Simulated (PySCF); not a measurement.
Gas-phase reaction: C6H5OH (phenol) + 2 OH + 2 CH3OCH3 ⇌ 5 CH3CHO (ethanal)

Energies from PySCF (xtb for GFN2), thermal terms from the rigid-rotor harmonic-oscillator model, ideal gas at 1 bar. 'Table' is the NASA 1993 thermochemical table (part measured, part estimated). † marks an energy on the PBE0/def2-TZVP geometry and frequencies; other levels use their own. CCSD(T) freezes the core. Open shells (unrestricted): OH (multiplicity 2, electronic degeneracy 4); the rest are closed-shell singlets. GFN2 has no spin-polarisation term. Spin-orbit splitting is ignored; it lowers the true energy and changes the entropy of OH. CCSD(T) isn't extrapolated to the basis-set limit. The harmonic model lacks anharmonicity and excited electronic states, which grow with temperature; levels with a mode under 35 cm⁻¹ are left out. Internal rotation in C6H5OH (phenol), CH3OCH3, CH3CHO (ethanal) is treated as a harmonic vibration of one conformer, which makes the entropy rough. The table's entry may be an old estimate for C6H5OH (phenol), OH (not checked at source).

log10 K (1 bar standard state):

```csv
T (K),table,BLYP/def2-TZVP†,CCSD(T)/def2-SVP†,GFN2-xTB
500,51.7,59.6,55.3,59.1
800,34.0,39.1,36.4,38.8
1600,19.0,21.8,20.5,21.6
1800,17.3,19.9,18.7,19.7
2000,15.9,18.3,17.2,18.1
```
Ten kJ in ΔG° is worth 1.04 decades in K at 500 K and 0.26 at 2000 K.
